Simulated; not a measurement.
Isoelectronic series with 40 electrons, all held in the configuration [Kr] 4d2 5s2, which need not be the ground one along the series. All-electron calculation, scalar-relativistic Kohn-Sham, LDA (Slater exchange, Perdew-Wang correlation), spin-unpolarised, spherical densities, finite nucleus; Fermi nuclear charge, rms radius of each element as measured or else 0.836 A^(1/3) + 0.57 fm. Program: a radial shooting solver on a logarithmic mesh with Libxc functionals. Total energies (hartree) and orbital eigenvalues (eV):

Zr: E (hartree) -3594.55607; 4d -3.7350; 5s -4.5889; 4p -32.5055
Tc3+: E (hartree) -4278.59894; 4d -42.6199; 5s -31.6924; 4p -84.3130
Pd6+: E (hartree) -5029.34897; 4d -102.1625; 5s -72.2285; 4p -156.5284
In9+: E (hartree) -5847.48960; 4d -179.3619; 5s -124.5320; 4p -246.4312
Te12+: E (hartree) -6733.96219; 4d -273.2780; 5s -188.1115; 4p -353.2830
Cs15+: E (hartree) -7689.8940; 4d -383.4721; 5s -262.7934; 4p -476.7965
Ce18+: E (hartree) -8716.5536; 4d -509.7089; 5s -348.5463; 4p -616.8684
Pm21+: E (hartree) -9815.3664; 4d -651.8568; 5s -445.4212; 4p -773.4913
Gd24+: E (hartree) -10987.8892; 4d -809.8439; 5s -553.5245; 4p -946.7174
Ho27+: E (hartree) -12235.9505; 4d -983.6360; 5s -673.0096; 4p -1136.638
Yb30+: E (hartree) -13561.4372; 4d -1173.226; 5s -804.0646; 4p -1343.377
Ta33+: E (hartree) -14966.5729; 4d -1378.623; 5s -946.9186; 4p -1567.082
Os36+: E (hartree) -16453.7100; 4d -1599.854; 5s -1101.834; 4p -1807.923
Au39+: E (hartree) -18025.5710; 4d -1836.953; 5s -1269.116; 4p -2066.089
Pb42+: E (hartree) -19685.0384; 4d -2089.969; 5s -1449.105; 4p -2341.789
At45+: E (hartree) -21435.5199; 4d -2358.953; 5s -1642.198; 4p -2635.247
Ra48+: E (hartree) -23280.2725; 4d -2643.968; 5s -1848.813; 4p -2946.712
Pa51+: E (hartree) -25224.4415; 4d -2945.075; 5s -2069.508; 4p -3276.436
Pu54+: E (hartree) -27271.1891; 4d -3262.354; 5s -2304.762; 4p -3624.710
Bk57+: E (hartree) -29428.2718; 4d -3595.865; 5s -2555.376; 4p -3991.811
Fm60+: E (hartree) -31699.4613; 4d -3945.705; 5s -2821.943; 4p -4378.074
Lr63+: E (hartree) -34092.5687; 4d -4311.949; 5s -3105.367; 4p -4783.825
Sg66+: E (hartree) -36616.1705; 4d -4694.681; 5s -3406.663; 4p -5209.414
Mt69+: E (hartree) -39278.4861; 4d -5093.998; 5s -3726.874; 4p -5655.221

4d drops below 5s between Zr and Tc3+.

Timing: 24 timed runs behind this took 0.07 to 0.15 s of wall time each (median 0.08 s), on one thread (processor not recorded).
